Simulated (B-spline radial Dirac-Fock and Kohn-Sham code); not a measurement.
Dipole and non-dipole photoemission parameters of Md 3d3/2

System: the Md atom in the configuration [Rn] 5f13 7s2; threshold 4897.6 eV (orbital energy of the model). Method: Dirac-Hartree-Slater photoionisation with a Latter tail; cross sections with all multipoles, angular parameters from the dipole term and its interference with E2. Computed with a radial finite-basis atomic code.

Input of the calculation (task.json; shells as n, l, electrons):

```json
{"items": [{
  "Z": 101,
  "q": 0,
  "cfg": [[1, 0, 2], [2, 0, 2], [2, 1, 6], [3, 0, 2], [3, 1, 6], [3, 2, 10], [4, 0, 2], [4, 1, 6], [4, 2, 10], [4, 3, 14], [5, 0, 2], [5, 1, 6], [5, 2, 10], [5, 3, 13], [6, 0, 2], [6, 1, 6], [7, 0, 2]],
  "A": 258,
  "rrms": 5.8921,
  "do": "xps",
  "hv": [53.1, 61.2, 70.7, 77.5, 98.0, 100, 154.0, 155.0, 172.0, 200, 295.0, 300, 370.0, 373.0, 600, 649.0, 1040.0, 1253.6, 1750.0, 2600.0, 2810.0, 3340.0, 4910.0, 6000, 6270.0, 8047.8, 9251.7, 9920.0, 9950.0, 10700.0]
}]}
```

Run with: `python xray2_run.py task.json out`

For linearly polarised light dσ/dΩ = σ/(4π) [1 + β P₂(cos θ) + (δ + γ cos²θ) sin θ cos φ], with θ from the polarisation vector and φ the angle between the beam and the projection of the electron momentum on the plane normal to the polarisation.

```tsv
hν (eV)	σ (kb)	β	γ	δ
4910	63.8	1.361	0.022	0.002
6000	77.3	0.760	-0.385	-0.013
6270	68.5	0.846	-0.370	0.009
8047.8	33.7	1.150	-0.046	0.093
9251.7	22.3	1.241	0.223	0.122
9920	?	?	?	?
9950	17.9	1.276	0.376	0.134
10700	14.4	1.303	0.535	0.145
```

Question: Give the values at 9920 eV.

Answer: σ = 18.1 kb, β = 1.275, γ = 0.369, δ = 0.133.
